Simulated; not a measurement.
Diborane 1,2-di Et (C4H14B2), relaxed as a singlet with RKS B3LYP-D4/def2-SVP, starting from the GFN2-xTB geometry. Force threshold 0.02 eV/Å.

Another isomer (singlet) lies 0.95 eV lower at PBE0-D4/def2-TZVP; other spin states weren't run for this one.

Start:

```tsv
atom	x (Å)	y (Å)	z (Å)
B1	0.167	0.802	1.048
B2	0.844	0.825	-0.645
C3	-0.872	-0.301	1.579
C4	-2.215	0.308	1.997
C5	0.500	-0.281	-1.758
C6	1.727	-1.101	-2.169
H7	0.482	1.656	1.795
H8	-0.230	1.343	-0.101
H9	1.603	1.674	-0.940
H10	1.229	0.265	0.499
H11	-1.068	-1.074	0.832
H12	-0.456	-0.816	2.449
H13	-2.886	-0.455	2.390
H14	-2.702	0.782	1.146
H15	-2.069	1.063	2.766
H16	-0.275	-0.974	-1.425
H17	0.109	0.205	-2.657
H18	2.519	-0.449	-2.532
H19	1.479	-1.810	-2.958
H20	2.115	-1.662	-1.319
```

Task: Estimate the energy that the relaxation releases and the steps that it takes.

Result: 0.12 eV, in 5 steps; 16 s on 4 threads of Intel Xeon on a shared host. No frequencies were taken in this run, so the end may be a saddle point.

Task: Does the start keep its bonding?

Result: By distances, no bond broke or formed. The bond that changes most is B1–H7, from 1.18 to 1.21 Å (atoms count from 1).

Task: Predict the relaxed structure.

Result: 
```xyz
20

B     0.152    0.787    1.034
B     0.839    0.794   -0.632
C    -0.878   -0.303    1.550
C    -2.218    0.310    1.987
C     0.492   -0.300   -1.725
C     1.726   -1.100   -2.172
H     0.512    1.685    1.756
H    -0.243    1.363   -0.107
H     1.613    1.688   -0.879
H     1.254    0.251    0.517
H    -1.055   -1.091    0.798
H    -0.416   -0.812    2.417
H    -2.907   -0.451    2.388
H    -2.731    0.801    1.142
H    -2.076    1.075    2.768
H    -0.295   -0.992   -1.380
H     0.068    0.225   -2.602
H     2.519   -0.437   -2.557
H     1.483   -1.823   -2.967
H     2.161   -1.671   -1.334
```
Bond lengths: 2 × B–C 1.59 Å; 2 × C–C 1.54 Å; 1 × B–B 1.80 Å; 10 × C–H 1.10 to 1.11 Å; 6 × B–H 1.21 to 1.34 Å.
